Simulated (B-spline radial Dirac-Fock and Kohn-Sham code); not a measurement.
**Core and valence levels of Db⁷²⁺**

System: the Db⁷²⁺ ion, configuration [Ar] 3d10 4s2 4p3 (predicted ground configuration); nuclear rms radius 5.9599 fm (A = 268).

Level of theory: relaxed Dirac-Fock hole states (ΔSCF) with Breit and QED corrections and a finite nucleus; a radial finite-basis atomic code. Correlation and solid-state effects are left out. Energies are counted from the vacuum level. Subshells whose hole state is unreliable or did not converge are left out.

All terms are in eV, carry their sign (relaxation lowers the binding energy) and add up to the binding energy; ⟨r⟩ is the mean radius of the orbital in the initial state.

```
subshell  −ε (Koopmans)  relaxation    Gaunt  retardation      QED  binding energy  ⟨r⟩ (bohr)
       K       166976.6      -70.67  -855.19        82.92  -414.60        165719.0       0.011
      L1        37007.6      -25.75  -115.08         9.70   -75.65               ?       0.045
      L3        28412.6      -23.72  -109.74        27.99   -11.20         28296.0       0.048
      M1        13169.8       -5.22   -27.28         2.70   -18.19         13121.8       0.117
      M3        10827.4       -4.40   -24.79         6.57    -3.49         10801.3       0.129
      M4        10178.7       -6.24   -19.18         2.04     0.93         10156.2       0.111
      M5         9825.9       -5.45   -14.05         2.24     0.13          9808.8       0.116
      N1         6401.1       -0.62    -9.68         1.11    -6.22          6385.7       0.235
    N2,3         5765.8       -0.58   -10.56         2.09    -1.23          5755.6       0.257
```

Q: Which binding energy belongs in the row of L1?

A: 36800.8 eV, the sum of the terms in that row (to rounding).

For the deepest level, K (1s), the Breit terms make up -0.466 % of the binding energy, QED -0.250 % and orbital relaxation -0.043 %.

Going to the tabulated ground configuration of the next ion removes an electron from N2,3 (4p), computed at 5755.6 eV. NIST lists 5530 ± 70 eV as the ionisation energy of this species (theoretical), -225.56 eV from the computed value. Where a p, d or f shell is open in either ion the computed value averages over both j values and all terms, while the table refers to the lowest levels; that difference holds spin-orbit splitting (largest in heavy or highly charged ions), term energies where several electrons share open shells, and correlation, and it can reach 10 % or more.
